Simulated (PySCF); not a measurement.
# Calculated NMR data

A single conformation, gas phase, relativity neglected, equivalent nuclei averaged. NMR shieldings at PBE0/pcSseg-1/GIAO; geometry: PBE0-D3(BJ)/def2-SVP; couplings computed with B3LYP/pcJ-1 (spin–dipole term left out of most H,H and C,H couplings); PySCF 2.14.

Chemical shifts δ = σref − σ; 1H (σref 31.27), 13C (σref 184.41) vs TMS, all at this level. Multiplet labels drop J under 1 Hz and among equivalent protons, and merge close values. Unscaled 3J(H,H) run several per cent high. Where no couplings were computed, multiplicities follow the n + 1 count of equivalent neighbours, and m marks all less simple cases (inequivalent or close neighbours, rings, F or P nearby). Couplings to H on boron are left out. Carbons bonded to boron are broad in practice. Shifts are as computed. Against solution values, carbons near 30 ppm lie about +2 ppm off and those near 130 ppm about +5 ppm. Of 1211 compounds with measured shifts, 218 miss one by over three times the rms of a fit or turn the order of signals round; such compounds aren't used in these exercises. OH and NH positions are gas-phase values without hydrogen bonding to other molecules.

**1.** SMILES [BH3-][NH+](C)C, C2H10BN. 1H NMR (400 MHz, computed): δ 2.42 (br s, 1H), 2.40 (s, 6H), 2.05 (br, 3H). 13C{1H} NMR (computed): δ 44.9.

**2.** `CC#[N+][BH2-]n1cccc1`, C6H9BN2. 1H NMR (400 MHz, computed): δ 6.66 (m, 2H), 6.22 (m, 2H), 3.44 (br, 2H), 2.14 (s, 3H). 13C{1H} NMR (computed): δ 129.2 (CH), 120.0 (C), 114.6 (CH), 1.6 (CH3).

Wall time of the runs: B3LYP/pcJ-1 indirect spin-spin coupling (14 atoms), 13 s; PBE0/pcSseg-1 NMR shielding (2 runs, 14 to 18 atoms), 5.5 s to 1.9 min each. They ran on one thread of Intel Xeon at 2.5 GHz (where recorded). This isn't a like-for-like benchmark. Some hosts were shared, so the times are rough.
